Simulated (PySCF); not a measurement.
Point-charge models of `C/C=C(\C#N)C(C)(C)[SiH3]` against its computed dipole.

Coordinates (GFN2-xTB, Å) and charges (e) from the PBE0/pcSseg-1 density (PySCF):

```tsv
atom	x	y	z	Mulliken	IAO	Hirshfeld	ESP-fitted
C1	3.063	0.245	-0.123	-0.1840	-0.4286	-0.1128	-0.4972
C2	1.654	-0.046	-0.514	-0.1562	-0.1056	-0.0106	+0.1617
C3	0.597	0.060	0.299	-0.1011	-0.0613	+0.0052	-0.5009
C4	0.804	0.478	1.636	+0.1078	+0.1299	+0.0860	+0.5732
N5	0.964	0.819	2.720	-0.2453	-0.2522	-0.2170	-0.5247
C6	-0.846	-0.198	-0.061	-0.7175	-0.1961	-0.0516	+0.3692
C7	-0.984	-0.872	-1.425	-0.1634	-0.4142	-0.1160	-0.5312
C8	-1.468	-1.110	1.001	-0.1539	-0.4160	-0.1200	-0.5452
Si9	-1.749	1.507	-0.083	+0.5443	+0.5901	+0.3063	+0.2955
H10	3.129	0.587	0.907	+0.1458	+0.1607	+0.0449	+0.1652
H11	3.482	1.009	-0.778	+0.1348	+0.1593	+0.0535	+0.1484
H12	3.674	-0.651	-0.237	+0.1362	+0.1598	+0.0533	+0.1526
H13	1.519	-0.365	-1.537	+0.0975	+0.1524	+0.0538	+0.1069
H14	-0.425	-1.808	-1.455	+0.1222	+0.1401	+0.0408	+0.1437
H15	-0.633	-0.228	-2.229	+0.1267	+0.1367	+0.0397	+0.1266
H16	-2.031	-1.099	-1.614	+0.1300	+0.1457	+0.0453	+0.1506
H17	-0.960	-2.076	1.019	+0.1154	+0.1416	+0.0398	+0.1596
H18	-1.393	-0.671	1.994	+0.1436	+0.1498	+0.0383	+0.1497
H19	-2.520	-1.285	0.784	+0.1189	+0.1399	+0.0429	+0.1406
H20	-1.642	2.124	1.235	-0.0457	-0.1004	-0.0697	-0.0668
H21	-3.148	1.265	-0.438	-0.0803	-0.1169	-0.0748	-0.0883
H22	-1.098	2.334	-1.101	-0.0759	-0.1147	-0.0773	-0.0895
```

Question: What dipole does each set of charges give (1 e·Å = 4.803 D), and what does the density give?

Answer: The full density gives (-0.12, -1.38, -3.71) D, 3.96 D in size; dipole vectors point from the negative to the positive end.

```csv
scheme,μx,μy,μz,size (D),share of the full size (%),angle to the full dipole (°)
Mulliken,-0.06,-0.37,-2.91,2.93,74,13
IAO,-0.55,-0.24,-3.05,3.11,79,18
Hirshfeld,0.02,-0.72,-2.60,2.70,68,5
ESP-fitted,-0.13,-1.41,-3.71,3.97,100,0
```

Question: Which set comes closest?

Answer: Length of the difference vector: ESP-fitted 0.03 D, Mulliken 1.29 D, Hirshfeld 1.30 D, IAO 1.39 D. Closest: ESP-fitted. ESP charges are fitted to the potential around the molecule, whose slowest-falling term is the dipole's. The schemes that divide the density aren't constrained to reproduce the dipole.

Question: What is left for the Hirshfeld atoms' own dipoles?

Answer: The shares of the density sum to the whole, so what Σ q r misses lies in dipoles about the nuclei. The atomic dipoles sum to (-0.12, -1.38, -3.71) − (0.02, -0.72, -2.60) = (-0.14, -0.66, -1.11) D, 1.30 D in size.

Question: With the origin at the mean of the coordinates, (0.000, 0.001, 0.000) Å, which are the largest single terms, by size, of the IAO dipole along the direction of the full one?

Answer: N5 +3.47, C7 -3.32, H15 +1.44, H16 +1.37, H14 +1.35 D; all 22 atoms together +2.96 D. The single terms depend on the origin, their sum doesn't.

Question: Give the size of the full dipole in other units.

Answer: 3.96 D = 1.558 au = 0.825 e·Å = 13.21 × 10⁻³⁰ C·m.

The structure is a single GFN2-xTB conformer in the gas phase; no vibrational or solvent corrections.

Conformer computed: `[CH3:1]/[CH:2]=[C:3](\[C:4]#[N:5])[C:6]([CH3:7])([CH3:8])[SiH3:9]`: C2–C3–C6–C7 11°.

The PBE0/pcSseg-1 NMR shielding run behind this (22 atoms in its input) took 2.3 min of wall time on one thread of Intel Xeon at 2.5 GHz, with a peak memory of 1.1 GiB. The host was shared with other jobs.
